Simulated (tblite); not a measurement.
Compound: C6H5FOS.
Bonds: C1–C2, C2–C3 (aromatic), C3–C4 (aromatic), C4–C5 (aromatic), C5–C6, C6–O7 (double), C6–F8, C5–S9 (aromatic), C2–S9 (aromatic). Hydrogens: H10, H11, H12 on C1; H13 on C3; H14 on C4.

Computed geometry: GFN2-xTB, gas phase.

(1) List the bond lengths, angles and torsions at this level.

Results:

(1) 
```tsv
bond	length (Å)
C1–C2	1.485
C2–C3	1.370
C3–C4	1.399
C4–C5	1.376
C5–C6	1.435
C6=O7	1.186
C6–F8	1.377
C5–S9	1.736
C2–S9	1.726
C1–H10, C1–H11, C1–H12	1.089
C3–H13	1.075
C4–H14	1.075
```

Bonds in one row agree within 0.01 Å and their mean is given. A selection of angles:
```tsv
angle	degrees
C1–C2–C3	127.6
C1–C2–S9	120.7
C3–C2–S9	111.7
C2–C3–C4	113.3
C3–C4–C5	112.5
C4–C5–C6	128.8
C4–C5–S9	111.5
C6–C5–S9	119.6
C5–C6–O7	130.2
C5–C6–F8	110.7
O7–C6–F8	119.1
C2–S9–C5	91.0
```

Dihedral angles: C4–C5–C6–O7 180° (antiperiplanar).

The 5-membered ring C2–C3–C4–C5–S9 has internal angles of 91.0° to 113.3°; it is planar, 0.00 Å rms from its mean plane, widest ring torsion 0°. Of the pairs four or more bonds apart, F8···H14 is among the closest relative to their van der Waals radii: 2.58 Å, 96 % of the sum of Bondi's values. The C–C distances run from 1.370 Å (C2–C3, aromatic) to 1.485 Å (C1–C2, drawn single), a spread of 0.115 Å. The 9 heavy atoms lie in one plane (0.000 Å rms). S9 (thiophene-type sulfur) is bent (angle 91.0°).

Point group: Cs (tolerance 0.08 Å). Its GFN2-xTB frequencies are all real (lowest 56 cm⁻¹). One conformer, not necessarily the lowest. 2 starts were optimised and ended at 0.00 and 0.14 kcal/mol (GFN2-xTB); the lowest of these is shown.

On an Arm Neoverse V1 with one thread, no GPU, shared host with 32 logical CPUs at a one-minute load of 12, this took 0.17 s. That covers the optimisation of the geometry.
